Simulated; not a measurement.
Reactions of `CCNBN`.

Gas-phase electronic energies from the program, PBE0-D4/def2-TZVP geometries. CCSD(T)/CBS is the MP2 limit (def2-TZVPP, def2-QZVPP) plus CCSD(T) − MP2 in def2-TZVPP, frozen cores. This one scheme is used for every species. DFT in def2-TZVPP. def2 core potentials past Kr. For Ga, In, Sb outer-core shells are correlated without core-valence functions, which leaves a few kJ/mol of doubt a bond. Scalar relativity is left out up to krypton. Each species was taken in one conformer, which may not be the lowest.

| reaction | ωB97X-V (eV) | ωB97M-V (eV) | CCSD(T)/CBS(def2) (eV) |
| --- | --- | --- | --- |
| `CCNBN` + `FB[SiH2]Cl` → `NBBF` + `CCN[SiH2]Cl` | 0.30 | 0.29 | 0.26 |
| `CCNBN` + `N=CO` → `NB/N=C/O` + `CCN` | 0.30 | 0.29 | 0.30 |
| `CCNBN` + `C=CN(C)C` → `CN(C)BN` + `C=CNCC` | 0.09 | 0.10 | 0.09 |
| `CCNBN` + `C=CCN` → `NBCN` + `C=CNCC` | 1.04 | 1.06 | 1.11 |
| `CCNBN` + `Cl[SiH2][SbH2]` → `NB[SiH2]Cl` + `CC[NH][SbH2]` | 1.63 | 1.70 | 1.64 |
| `CCNBN` + `[BH2][AlH2]` → `BBN` + `CC[NH][AlH2]` | -0.12 | -0.14 | -0.14 |
| `CCNBN` + `[CH3][AlH][OH]` → `[CH3][AlH][O]BN` + `CCN` | -0.22 | -0.21 | -0.21 |
| `CCNBN` + `FC1NCO1` → `CN1COC1F` + `CNBN` | 0.23 | 0.26 | 0.26 |
| `CCNBN` + `[NH2][InH2]` → `C[CH2][InH][NH2]` + `NBN` | -0.32 | -0.35 | -0.45 |
| `CCNBN` + `[OH][Ga]([F])[Cl]` → `CC[O][Ga]([F])[Cl]` + `NBN` | 0.14 | 0.15 | 0.17 |

Largest T1 diagnostic: 0.016, for `[NH2][InH2]`.

Wall times of runs on species here (5 to 14 atoms): PBE0-D4/def2-TZVPP single point (28 runs), 0.65 to 4.5 s each on 2 to 4 threads, plus one NVIDIA H100 GPU for 2 of the runs; CCSD(T)/def2-QZVPP single point (2 runs), 3.7 to 9.2 min each on 2 threads. They ran on various AMD EPYC, Arm Neoverse and Intel Xeon processors (where recorded). Some hosts and some GPUs were shared with other jobs. The program was a development build.
